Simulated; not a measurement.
Reactions of `C[O][Mg][CH3]`.

Gas-phase electronic energies from the program, PBE0-D4/def2-TZVP geometries. CBS: MP2 limit from def2 TZ/QZ plus the TZ coupled-cluster correction, frozen cores. This one scheme is used for every species. Functionals use def2-TZVPP. For Br, Ge, Mg outer-core shells are correlated without core-valence functions, which leaves a few kJ/mol of doubt a bond. Scalar relativity is left out up to krypton. Each species was taken in one conformer, which may not be the lowest.

| reaction | CCSD(T)/CBS(def2) (eV) |
| --- | --- |
| `C[O][Mg][CH3]` + `C[O][Zn][OH]` → `C[O][Zn][O]C` + `C[O][MgH]` | ? |
| `C[O][Mg][CH3]` + `B[Si](C)(N)F` → `C[O][Mg][NH2]` + `B[Si](C)(C)F` | 0.03 |
| `C[O][Mg][CH3]` + `B[Si](O)(O)F` → `B[Si](O)(F)OC` + `[CH3][Mg][OH]` | -0.02 |
| `C[O][Mg][CH3]` + H₂ → `[CH3][MgH]` + CH₃OH | ? |
| `C[O][Mg][CH3]` + `C[O][Mg][OH]` → `C[O][Mg][O]C` + `C[O][MgH]` | 0.98 |
| `C[O][Mg][CH3]` + HCl → `C[O][Mg][Cl]` + CH₄ | -2.21 |
| `C[O][Mg][CH3]` + `[Cl][Ge]([Cl])([Cl])[Br]` → `C[O][Mg][Br]` + `[CH3][Ge]([Cl])([Cl])[Cl]` | -1.66 |
| `C[O][Mg][CH3]` + `O[SiH2]O[SiH](O)O` → `C[O][MgH]` + `CO[SiH2]O[SiH](O)O` | 0.94 |
| `C[O][Mg][CH3]` + CH₃OH → `C[O][Mg][O]C` + CH₄ | ? |
| `C[O][Mg][CH3]` + `CNC` → `[CH3][Mg][N](C)C` + CH₃OH | 0.80 |

Question: Fill in the missing values. (Best estimate.)

Answer: the program gave: `C[O][Mg][CH3]` + `C[O][Zn][OH]` → `C[O][Zn][O]C` + `C[O][MgH]`: +1.07 eV; `C[O][Mg][CH3]` + H₂ → `[CH3][MgH]` + CH₃OH: +1.16 eV; `C[O][Mg][CH3]` + CH₃OH → `C[O][Mg][O]C` + CH₄: -1.35 eV.

Largest T1 diagnostic: 0.017, for `C[O][Zn][OH]`.

Wall times of runs on species here (2 to 15 atoms): PBE0-D4/def2-TZVPP single point (25 runs), 0.05 to 16 s each on 2 to 4 threads, plus one NVIDIA H100 GPU for 2 of the runs; PBE0-D4/def2-TZVP vibrational analysis (20 runs), 0.15 s to 3.7 min each on 2 to 4 threads. They ran on various AMD EPYC, Arm Neoverse and Intel Xeon processors (where recorded). Some hosts and some GPUs were shared with other jobs. The program was a development build.
